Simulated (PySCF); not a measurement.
## Ra(65+): ionisation energy

Ra(65+) [Ar] 3d5 (6S) → Ra(66+) [Ar] 3d4 (5D), as a difference of total energies. Calculation: PySCF 2.14, in an even-tempered Gaussian basis (16 s from 19 bohr⁻², ratio 2.5; 10 p from 25 bohr⁻², ratio 2.5; 7 d from 25 bohr⁻², ratio 2.5; 4 f from 93 bohr⁻², ratio 2.7; 3 g from 140 bohr⁻², ratio 2.7); no relativity, point nucleus. Correlated levels: outer shells: [Ne] frozen; virtual orbitals above 40 to 60 times the deepest correlated orbital energy dropped. The calculations carry no spin-orbit coupling.

```csv
method,ionisation energy (eV)
UHF,7431.9
LDA,7425.9
PBE,7425.5
PBE0,7427.6
r2SCAN,7428.6
BP86,7425.7
TPSSh,7425.2
MP2 (outer shells),7431.5
SCS-MP2 (outer shells),7430.8
```

Spin-orbit coupling is strong in these open shells (close to jj coupling). The scalar numbers leave it out and a first-order estimate fails, so it can dominate the gap to the real levels.

All relativistic terms are absent from these numbers, so their closeness to the reference says little about the methods.

For comparison: 7380 ± 30 eV (theoretical estimate listed by NIST; NIST Atomic Spectra Database, ionization energies).
